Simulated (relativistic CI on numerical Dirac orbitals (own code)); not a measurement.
**One change at a time: Fl³⁸⁺**

Base calculation: Dirac-Coulomb-Breit CI, KLI orbitals optimised for each configuration, model QED, unscaled Slater integrals.

CI space (outside the closed core [Kr] 4d10 4f14): 5s2.5p6.5d8, 5s2.5p6.5d7.5f, 5s2.5p5.5d9, 5s2.5p6.5d7.5g, 5s2.5p6.5d7.6s, 5s2.5p5.5d8.5f, 5s.5p6.5d9, 5s2.5p6.5d6.5f.6s, 5s2.5p6.5d7.6p, 5s2.5p5.5d8.5g, 5s.5p6.5d8.5f, 5s2.5p6.5d6.6s.6p, 5s2.5p6.5d7.6d, 5s2.5p5.5d8.6s, 5s2.5p6.5d6.5g.6p, 5s2.5p6.5d6.6s2, 5s2.5p6.5d5.5f.6s2, 5s2.5p6.5d5.5g.6s2, 5s2.5p5.5d6.5f.6s2, 5p6.5d10, 5p5.5d10.5f, 5p6.5d9.6s, 5p5.5d10.6s, 5p5.5d9.5f.6s. Double excitations out of closed p, d and f shells are left out; levels of such configurations are missing from the list, as are those of other unlisted configurations, and high levels can miss mixing partners. These lack a partner that the ground configuration has and come out too high: 5s2.5p5.5d8.5g.

The lowest level and the first level of each name with at least 55 % of one term (blank where a level has no safe partner in the second run):

| Level | Base (cm⁻¹) | Shift (cm⁻¹) |
| --- | --- | --- |
| 5s2.5p6.5d8 3F_4 | 0 | 0 |
| 5s2.5p6.5d8 3F_3 | 334784 | +239 |
| 5s2.5p6.5d8 3P_1 | 370882 | -3113 |
| 5s2.5p6.5d8 1G_4 | 374773 | -3650 |
| 5s2.5p6.5d8 3F_2 | 690678 | -1510 |
| 5s2.5p6.5d7.5f 3D°_1 | 1731398 | +1078 |
| 5s2.5p5.5d9 3F°_4 | 1754334 | +7777 |
| 5s2.5p6.5d7.5f 3P°_0 | 1763798 | -2483 |
| 5s2.5p6.5d7.5f 5D°_0 | 2041430 | +3935 |

At this charge energies of transitions that change n are usually good to better than 1 %, and those within a shell (Δn = 0) to a few per cent. Terms inside the open d or f shell come out 10 to 20 % too wide with unscaled integrals.

Question: One thing was changed in a second run, which moved the levels as shown. Which?
A. valence Slater integrals scaled by 0.9
B. Breit term removed
C. QED terms removed
D. only the first configuration
E. configuration mixing switched off

Answer: A. Valence Slater integrals scaled by 0.9. Scaling acts on the splittings between terms and on the mixing, and leaves the fine structure of pure LS terms nearly alone; in jj coupling it moves the levels of one term differently.

LS names give the leading component of a level, which can be under half, so a name can repeat, a term be missing and a line seem to break the LS rules.

Cost: two timed runs behind this took 13 s of wall time each, on one thread of Arm Neoverse V2. The hosts were shared with other jobs.
